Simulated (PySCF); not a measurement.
Al(H)(Me)2(OH2) (C2H9AlO), SMILES O.[CH3][AlH][CH3] (of its parts, which are bonded in the computed structure), neutral, multiplicity 1. Geometry optimised at PBE-D3(BJ)/def2-SVP. The structure was generated by enumeration; whether it is a known compound was not checked.

Calculation: PBE-D3(BJ)/def2-SVP in PySCF.

Harmonic wavenumbers (cm⁻¹): 90, 101, 108, 137, 146, 169, 350, 385, 431, 496, 544, 574, 632, 665, 713, 730, 755, 1165, 1169, 1376, 1380, 1385, 1390, 1566, 1770, 2943, 2953, 3031, 3033, 3041, 3051, 3660, 3755. Rotational constants (GHz): 5.004, 4.266, 2.749; symmetry number 1.

Task: Work out the zero-point energy and the ideal-gas rigid-rotor harmonic-oscillator thermochemistry at 298.15 K and 1 atm.

Result: ZPE = ½ Σ hcν = ½ × 43694 cm⁻¹ = 62.46 kcal/mol. H − E(el) = 68.81 kcal/mol. Entropy in cal/(mol K): translation 38.90, rotation 26.11, vibration 24.94, total 89.95. G − E(el) = 42.00 kcal/mol. Cp = 32.64 cal/(mol K). Modes under 150 cm⁻¹ make the vibrational entropy uncertain.
